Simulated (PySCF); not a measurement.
C2Cl3, doublet, at a GFN2-xTB geometry.

Input for PySCF:
```python
from pyscf import gto, scf, dft

mol = gto.Mole()
mol.atom = '''
    C    -0.01280289    0.20464514    1.02473773
    C     0.00168582    0.32335442   -0.26381268
    Cl   -0.02139799   -0.94010326    2.18439863
    Cl    0.02057196   -1.07353155   -1.37258546
    Cl    0.00474969    1.82728202   -1.08037495
'''
mol.basis = 'def2-svpd'
mol.spin = 1
mol.verbose = 4
mol.build()

mf = dft.UKS(mol)
mf.xc = 'revpbe'
mf.kernel()
```

Problem. What does this run give for the HOMO energy, dipole moment, total energy?

Solution. 
```
Item                  Result
-------------  -------------
HOMO energy         -6.34 eV
dipole moment         1.12 D
total energy   -1455.9632 Eh
```

These values belong to the state on which the SCF converged, which isn't shown to be the lowest.
